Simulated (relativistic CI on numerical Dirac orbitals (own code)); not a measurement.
Computed by Dirac-Coulomb-Breit CI, orbitals from a KLI potential per configuration, model QED (radiative potential, 1s self-energy scaled to tabulated hydrogen-like ionisation energies), unscaled Slater integrals (own radial code, finite nucleus).

The strongest absorption lines from the ground level of an ion, among the configurations computed and to levels below about 498 eV (vacuum wavelength in Å, gf): 30.363 (2.6), 30.722 (0.6), 37.210 (0.25).

(1) Which ion is it?
A. Cm LV
B. Cm LVII
C. Pa LII
D. Cm LIX

Answers

(1) B. Cm LVII has 40 electrons and the ground level 4s2 4p6 4d4 3P_0; the strongest line goes to 4s2 4p6 4d3 4f 3P°_1. The pattern of lines fixes the number of electrons, and along that sequence the line energies rise steadily with the charge (about as its square where n changes within one kind of shell, about linearly where n is kept but much faster in heavy ions where fine structure, which grows about as Z⁴, sets the gap, and irregularly where shells cross), which fixes Z. Configurations outside the model, such as inner-shell arrays, can give stronger lines. At this charge energies of transitions that change n are usually good to better than 1 %, and those within a shell (Δn = 0) to a few per cent.

LS names give the leading component of a level, which can be under half, so a name can repeat, a term be missing and a line seem to break the LS rules.

Run time: the calculation behind this needed 1.1 s (wall time) on one thread of Intel Xeon 6975P-C (Granite Rapids). The host was shared with other jobs, which can slow a run.
